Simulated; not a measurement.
Calculated with an electronic-structure code (gas phase, PBE0-D4/def2-TZVP geometries, no zero-point term in ΔE). CBS: MP2 limit from def2 TZ/QZ plus the TZ coupled-cluster correction, frozen cores. Scalar relativity is left out up to krypton. Each species was taken in one conformer, which may not be the lowest.

`CC[C](=O)[ZnH]` + `CB[SiH2]O` → `O[SiH2][BH][ZnH]` + `CCC(C)=O`  (formal exchange of groups at a Zn–C bond)

`CC[C](=O)[ZnH]`:

Cartesian coordinates in Å:
```
C 0.212 -1.206 0.630
C -0.880 -0.388 -0.040
C -0.497 1.066 -0.184
O -1.245 1.955 0.160
Zn 1.255 1.697 -0.932
H -0.048 -2.265 0.652
H 0.375 -0.878 1.659
H 1.164 -1.115 0.097
H -1.829 -0.449 0.501
H -1.050 -0.765 -1.058
H 2.544 2.348 -1.486
```

`CB[SiH2]O`:

Z-matrix (Å, degrees):
```
C
B 1 1.552
H 1 1.092 2 116.0
H 1 1.105 2 103.8 3 -116.7
H 1 1.093 2 114.3 3 129.6
Si 2 2.014 1 125.0 3 20.2
H 2 1.203 1 118.3 3 -163.6
O 6 1.660 2 115.5 1 -7.6
H 6 1.498 2 108.2 1 116.8
H 6 1.489 2 110.2 1 -126.1
H 8 0.957 6 117.3 2 58.9
```

`O[SiH2][BH][ZnH]`:

```xyz
9

O    -1.084    1.332   -0.315
Si   -1.076   -0.310   -0.069
B     0.801   -0.910    0.221
Zn    2.382    0.435    0.190
H    -1.932    1.752   -0.468
H    -1.930   -0.657    1.112
H    -1.679   -1.009   -1.248
H     0.959   -2.084    0.413
H     3.559    1.451    0.164
```

`CCC(C)=O`:

Z-matrix (Å, degrees):
```
C
C 1 1.513
H 1 1.092 2 110.8
H 1 1.091 2 110.9 3 120.5
H 1 1.091 2 110.9 3 -120.6
C 2 1.511 1 113.8 3 179.9
H 2 1.097 1 111.4 3 58.3
H 2 1.097 1 111.4 3 -58.3
O 6 1.206 2 122.0 1 -1.0
C 6 1.506 2 116.3 1 178.9
H 10 1.088 6 110.1 2 178.1
H 10 1.094 6 110.1 2 -60.9
H 10 1.094 6 110.4 2 56.7
```

```tsv
species	CCSD(T)/def2-TZVPP energy (Eh)
`CC[C](=O)[ZnH]`	-1971.07715
`CB[SiH2]O`	-431.23172
`O[SiH2][BH][ZnH]`	-2170.22751
`CCC(C)=O`	-232.08230
```

Work out ΔE.

ΔE = (-2170.22751) + (-232.08230) − (-1971.07715) − (-431.23172) = -0.00094 Eh = -2.5 kJ/mol. CCSD(T)/CBS gives -1.6 kJ/mol.

Largest T1 diagnostic among the species: 0.016.

In def2-TZVPP, CCSD(T) changes the Hartree–Fock value by +10.0 kJ/mol (the triples alone add +2.8 kJ/mol) and MP2 by +12.8 kJ/mol. From PBE to PBE0 (25 % exact exchange), in def2-TZVPP and without D4, ΔE moves by −8.7 kJ/mol.

Wall times of runs on species here (9 to 13 atoms): PBE0-D4/def2-TZVPP single point (4 runs), 2.4 to 3.1 s each on 2 to 4 threads, plus one NVIDIA H100 GPU for one of the runs; PBE0-D4/def2-TZVP relaxation (4 runs), 27 to 44 s each on 2 to 4 threads, plus one NVIDIA H100 GPU for one of the runs; PBE0-D4/def2-TZVP vibrational analysis (2 runs), 2.7 to 2.9 min each on 2 to 4 threads; CCSD(T)/def2-TZVPP single point (2 runs), 2 to 6.2 min each on 2 to 4 threads. They ran on various AMD EPYC, Arm Neoverse and Intel Xeon processors. The hosts and some GPUs were shared, and the program was a development build.
